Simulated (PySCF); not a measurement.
Several molecules and their computed UV-vis stick spectra, shuffled. Computed with TDDFT CAM-B3LYP/def2-SVPD, vertical, gas phase, core orbitals frozen in the response in PySCF 2.14.0, density-fitted response routines. Geometries: GFN2-xTB; one conformer of each isolated species. Triplets are in the Tamm–Dancoff approximation.

A. `CCC(=O)C[SiH3]`
B. `Cn1cnnc1Cl`
C. `C1C[SiH2]CCO1`

Lowest singlet levels (six at most, fewer where fewer were computed) with oscillator strengths:

1. 205 nm (f 0.000); 190 nm (f 0.013); 182 nm (f 0.201); 180 nm (f 0.007); 174 nm (f 0.008); 170 nm (f 0.002); T1 4.91 eV
2. 273 nm (f 0.002); 181 nm (f 0.017); 163 nm (f 0.054); 159 nm (f 0.038); 158 nm (f 0.096); 153 nm (f 0.015); T1 4.01 eV
3. 173 nm (f 0.006); 162 nm (f 0.000); 157 nm (f 0.007); 156 nm (f 0.012); 154 nm (f 0.023); 154 nm (f 0.022); T1 7.01 eV

Task: Which spectrum belongs to which structure?

Result: 1 = B, 2 = A, 3 = C.
- A: S1 at 4.54 eV, HOMO→LUMO (87%); Löwdin shares by element: HOMO oxygen 58%, carbon 34% or more; LUMO carbon 36% or more, oxygen 26%, silicon 13% (atoms not listed hold the other 26%); HOMO -8.70 and LUMO 0.57 eV.
- B: S1 at 6.03 eV, HOMO-1→LUMO+1 (96%); Löwdin shares by element: HOMO carbon 38% or more, chlorine 20%, nitrogen 18% or more (atoms not listed hold the other 23%); LUMO carbon 39% or more, chlorine 16%, hydrogen 12% or more (atoms not listed hold the other 33%); HOMO -8.84 and LUMO 0.83 eV.
- C: S1 at 7.18 eV, HOMO→LUMO (78%), HOMO→LUMO+2 (13%); Löwdin shares by element: HOMO oxygen 52%, carbon 26% or more (atoms not listed hold the other 22%); LUMO silicon 26%, carbon 21% or more (atoms not listed hold the other 53%); HOMO -8.79 and LUMO 1.28 eV; point group Cs, 1 of its 6 listed states under f = 0.0005.

Timing: 3 timed runs behind this (TDDFT CAM-B3LYP/def2-SVPD; inputs of 11 to 16 atoms) needed 31 to 70 s of wall time each, on one thread of Arm Neoverse V1 or Intel Xeon at 2.7 GHz (where recorded). Some hosts were shared, so the times are rough.
